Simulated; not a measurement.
System: tris(ethenyl)silane, C₆H₁₀Si, net charge 0, singlet state. SMILES: C=C[SiH](C=C)C=C
Coordinates optimised at B3LYP-D3(BJ)/def2-TZVP:
```
Si
H 1 1.4869
C 1 1.8649 2 107.37
C 3 1.3317 1 123.81 2 4.24
H 4 1.0851 3 121.65 1 0.60
H 4 1.0854 5 115.92 3 179.95
H 3 1.0884 4 117.93 5 179.69
C 1 1.8659 2 110.10 5 117.11
C 8 1.3315 1 124.16 2 -113.48
H 9 1.0848 8 121.73 1 -0.10
H 9 1.0853 10 115.95 8 -179.59
H 8 1.0885 9 117.74 10 -179.63
C 1 1.8675 2 108.74 5 -122.98
C 13 1.3318 1 124.32 2 -132.48
H 14 1.0849 13 121.76 1 0.85
H 14 1.0853 15 115.90 13 179.84
H 13 1.0885 14 117.80 15 179.72
```
Charge 0, spin multiplicity 1.

Wanted: vertical ionisation energy (to the doublet state of charge +1; each state is the SCF solution reached for its spin), in eV. Correlated levels leave the core frozen unless marked. UHF or UKS for open shells. Spin-orbit coupling is left out. No relativistic terms. 

| level | program | vertical ionisation energy (eV) |
|---|---|---|
| SVWN5/def2-TZVPD | unnamed code | 9.24 |
| B3LYP/def2-TZVPD | unnamed code | 9.33 |
| wB97M-V/def2-TZVPD | unnamed code | 9.83 |
| B2PLYP/def2-TZVPD | unnamed code | [?] |

Task: Complete the blanks.

Result: 
- B2PLYP/def2-TZVPD, vertical ionisation energy (eV): 9.64
